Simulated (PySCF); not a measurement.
From one molecule to another.

First species: C₇H₆BrN.
SMILES: `C=NC1=CC=C(Br)C=C1`

Second species: MgCl2.
SMILES: `[Cl][Mg][Cl]`

Levels: B3LYP/def2-SVPD for dipole moment, HOMO energy, LUMO energy, HOMO–LUMO gap, static isotropic polarisability and electronic spatial extent ⟨r²⟩ about the centre of nuclear charge; TDDFT B3LYP/def2-SVPD for lowest singlet excitation; PBE0-D3(BJ)/def2-SVP for smallest rotational constant. Geometries: PBE0-D3(BJ)/def2-SVP. Each structure is a single optimised conformer of the isolated species, non-relativistic unless stated; the electronic structure was computed with PySCF and density fitting.

Dipoles, sizes and rotational constants follow the conformer. The torsions of the flexible species, by atom-mapped SMILES:
- `[CH2:1]=[N:2][c:3]1[cH:4][cH:5][c:6]([Br:7])[cH:8][cH:9]1`: C1–N2–C3–C4 43°

| property | column X | column Y |
| --- | --- | --- |
| dipole moment | 2.12 D | 0.00 D |
| HOMO energy | -6.52 eV | -8.77 eV |
| LUMO energy | -1.73 eV | -2.22 eV |
| HOMO–LUMO gap | 4.79 eV | 6.55 eV |
| lowest singlet excitation | 4.06 eV | 5.48 eV |
| static isotropic polarisability | 118.1 au | 49.9 au |
| electronic spatial extent ⟨r²⟩ about the centre of nuclear charge | 2248 bohr² | 672 bohr² |
| smallest rotational constant | 0.439 GHz | 1.503 GHz |

Question: Which column belongs to which species?

Answer: Column X is the first species and column Y the second. The first has 15 atoms and 90 electrons, the second 3 and 46.

Question: How does each property change from the first species to the second?

Answer: dipole moment -2.12 D; HOMO energy -2.25 eV; LUMO energy -0.49 eV; HOMO–LUMO gap +1.76 eV; lowest singlet excitation +1.42 eV; static isotropic polarisability -68.2 au; electronic spatial extent ⟨r²⟩ about the centre of nuclear charge -1576 bohr²; smallest rotational constant +1.064 GHz.

On the first: The dipole matches unit charges of opposite sign 0.44 Å apart (1 e·Å = 4.8032 D). The 6 singlets span 4.06 to 5.67 eV, and their oscillator strengths add up to 0.35. The calculation is non-relativistic and has no spin–orbit coupling, an omission that weighs most on bromine.

On the second: The principal polarisabilities are 43.3, 43.3 and 63.0 au; their mean is the isotropic value. The polarisability is 7.39 Å³ as a volume (1 au = 0.148185 Å³), or 1.08 au for each of the 46 electrons.

Wall times with 3 to 15 atoms in the input: TDDFT B3LYP/def2-SVPD (2 runs), 7 to 46 s each; PBE0-D3(BJ)/def2-SVP geometry optimisation (2 runs), 3.3 to 89 s each. They ran on one thread of Intel Xeon 6975P-C (where recorded). This isn't a like-for-like benchmark. Some hosts were shared with other jobs, which can slow a run.
